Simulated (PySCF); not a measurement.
This PySCF input asks for the NMR shieldings of SMILES C=CC[B-]1(C)[PH2+][BH2-][PH2+]1, C$_{4}$H$_{14}$B$_{2}$P$_{2}$; the geometry comes from GFN2-xTB.

```python
import basis_set_exchange as bse
import numpy as np
from pyscf import gto, dft
from pyscf.prop import nmr

atoms = """
C    -2.787926    0.594692    1.158885
C    -2.337162   -0.064841    0.105821
C    -1.275150    0.430111   -0.816498
B     0.153204   -0.290432   -0.496840
C     0.252953   -1.886360   -0.740824
P     1.721657    0.656272   -1.265152
B     2.640670    0.625639    0.461626
P     0.908384    0.209923    1.268038
H    -2.441890    1.588531    1.396830
H    -3.532945    0.183185    1.818563
H    -2.710760   -1.058063   -0.107533
H    -1.187751    1.517040   -0.709688
H    -1.575714    0.227902   -1.847550
H     0.012446   -2.157303   -1.768199
H    -0.436181   -2.434011   -0.099480
H     1.253252   -2.273393   -0.535128
H     2.351884    0.222230   -2.426494
H     1.411267    1.928832   -1.727205
H     3.351411   -0.323847    0.516677
H     3.129386    1.647972    0.797707
H     0.275883    1.302250    1.840618
H     0.812672   -0.626945    2.373410
"""
names = dict.fromkeys(["C", "B", "P", "H"], "pcSseg-1")
basis = {el: gto.basis.parse(bse.get_basis(n, elements=[el], fmt="nwchem")) for el, n in names.items()}
mol = gto.M(atom=atoms, basis=basis, charge=0, verbose=0)
mf = dft.RKS(mol, xc="PBE0")
mf.grids.level = 2
mf.grids.alignment = dft.numint.BLKSIZE   # the property module wants whole blocks of grid points
mf.conv_tol = 1e-9
mf.kernel()

calc = nmr.RKS(mf)   # GIAO
C = mf.mo_coeff
Co = C[:, mf.mo_occ > 0]
resp = mf.gen_response(singlet=True, hermi=2)
def vind(x):   # induced exchange potential for any number of trial vectors
    d = np.einsum("pi,xij,qj->xpq", C, 2 * x.reshape(-1, C.shape[1], Co.shape[1]), Co, optimize=True)
    return np.einsum("xpq,pi,qj->xij", resp(d - d.transpose(0, 2, 1)), C, Co, optimize=True).ravel()
mo1, _ = nmr.rhf.solve_mo1(calc, with_cphf=vind)
sigma = calc.kernel(mo1)
for i, s in enumerate(sigma):   # ppm
    w = np.linalg.eigvalsh((s + s.T) / 2)
    print("%2d %-2s iso %8.1f  s11 %8.1f  s22 %8.1f  s33 %8.1f" % (i, mol.atom_pure_symbol(i), w.mean(), *w))
```

Question: What are the results?

Answer: 
```
 0 C  iso     70.7  s11    -35.4  s22     92.3  s33    155.4
 1 C  iso     37.9  s11    -87.1  s22     37.7  s33    163.2
 2 C  iso    149.1  s11    132.2  s22    146.4  s33    168.8
 3 B  iso    115.4  s11     99.6  s22    121.2  s33    125.5
 4 C  iso    184.5  s11    175.5  s22    185.2  s33    192.8
 5 P  iso    463.0  s11    352.4  s22    513.8  s33    522.7
 6 B  iso    144.9  s11    126.2  s22    151.6  s33    157.0
 7 P  iso    463.4  s11    351.5  s22    510.8  s33    528.0
 8 H  iso     26.7  s11     22.8  s22     25.9  s33     31.5
 9 H  iso     26.7  s11     23.8  s22     25.5  s33     30.9
10 H  iso     25.4  s11     22.7  s22     24.4  s33     29.2
11 H  iso     30.2  s11     26.7  s22     30.1  s33     33.8
12 H  iso     30.0  s11     26.8  s22     28.4  s33     34.8
13 H  iso     31.5  s11     27.5  s22     28.1  s33     38.9
14 H  iso     31.3  s11     26.8  s22     29.3  s33     38.0
15 H  iso     31.2  s11     26.4  s22     30.5  s33     36.7
16 H  iso     28.1  s11     23.6  s22     24.7  s33     35.9
17 H  iso     28.4  s11     24.4  s22     26.2  s33     34.5
18 H  iso     29.2  s11     26.0  s22     27.7  s33     34.0
19 H  iso     29.6  s11     25.1  s22     27.8  s33     35.8
20 H  iso     28.3  s11     24.9  s22     25.9  s33     34.0
21 H  iso     28.2  s11     24.0  s22     24.8  s33     35.9
```

These numbers come from an equivalent density-fitted implementation of the same equations, which agrees with the script to about 0.01 ppm for H and up to a few tenths of a ppm for heavy atoms, so last digits may differ.

Size and cost of the density-fitted run: 220 basis functions, 43 s wall time on 1 thread of an Arm Neoverse V2, shared host; peak memory 0.98 GiB.
